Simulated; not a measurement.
Reactions of `[CH3][GeH]1[CH2][NH]1`.

Gas-phase electronic energies from the program, PBE0-D4/def2-TZVP geometries. CCSD(T)/CBS is the MP2 limit (def2-TZVPP, def2-QZVPP) plus CCSD(T) − MP2 in def2-TZVPP, frozen cores. This one scheme is used for every species, atoms too. For atomizations the MP2-based limit and the directly extrapolated one differ by several kJ/mol either way, and by 10 to 25 for some Ge, Se and Sn compounds, so smaller differences from it don't rank the levels. DFT in def2-TZVPP. Open shells (•) are unrestricted, without spin–orbit coupling. Spin–orbit coupling would lower the free atoms: a little for C; clearly for Ge. Bonds to Ge, Se are less sure, by a few kJ/mol each and by 10 to 20 or more in all where they break to atoms, as the def2 sets lack core-valence functions. Scalar relativity is left out up to krypton. Each species was taken in one conformer, which may not be the lowest.

| reaction | CCSD(T)/CBS(def2) (kJ/mol) |
| --- | --- |
| `[CH3][GeH]1[CH2][NH]1` → `[CH2]` (triplet) + `[CH2]1[NH][GeH2]1` | 472 |
| `[CH3][GeH]1[CH2][NH]1` → `C[C](=N)[GeH3]` | -28 |
| `[CH3][GeH]1[CH2][NH]1` + H₂S → `[SH][GeH]1[CH2][NH]1` + CH₄ | -56 |
| `[CH3][GeH]1[CH2][NH]1` → 2 C• + Ge• + 7 H• + N• | ? |
| `[CH3][GeH]1[CH2][NH]1` → `C/C=[N]\[GeH3]` | -36 |
| `[CH3][GeH]1[CH2][NH]1` + H₂ → `[CH2]1[NH][GeH2]1` + CH₄ | -31 |
| `[CH3][GeH]1[CH2][NH]1` + `F[SiH](Cl)O[SiH3]` → `[SiH3][GeH]1[CH2][NH]1` + `CO[SiH](F)Cl` | ? |
| `[CH3][GeH]1[CH2][NH]1` + H₂Se → `C[SeH]` + `[CH2]1[NH][GeH2]1` | 43 |
| `[CH3][GeH]1[CH2][NH]1` → `C[N](C)[GeH]` | -51 |
| `[CH3][GeH]1[CH2][NH]1` + `C=NBF` → `[F][GeH]1[CH2][NH]1` + `C=NBC` | ? |

Problem. Fill in the missing values. (Estimate.)

Solution. The calculation gave: `[CH3][GeH]1[CH2][NH]1` → 2 C• + Ge• + 7 H• + N•: +3816.5 kJ/mol; `[CH3][GeH]1[CH2][NH]1` + `F[SiH](Cl)O[SiH3]` → `[SiH3][GeH]1[CH2][NH]1` + `CO[SiH](F)Cl`: +164.9 kJ/mol; `[CH3][GeH]1[CH2][NH]1` + `C=NBF` → `[F][GeH]1[CH2][NH]1` + `C=NBC`: +64.9 kJ/mol.

Largest T1 diagnostic: 0.016, for `C[N](C)[GeH]`.

Wall-clock times of runs on species here (2 to 11 atoms): PBE0-D4/def2-TZVPP single point (18 runs), 0.05 to 4.2 s each; MP2/def2-QZVPP single point (13 runs), 8.5 to 28 s each; PBE0-D4/def2-TZVP relaxation (18 runs), 0.15 s to 2.1 min each; PBE0-D4/def2-TZVP vibrational analysis (14 runs), 0.15 s to 2.6 min each. They ran on 2 to 4 threads of various AMD EPYC, Arm Neoverse and Intel Xeon processors (where recorded). Some hosts were shared, and the program was a development build.
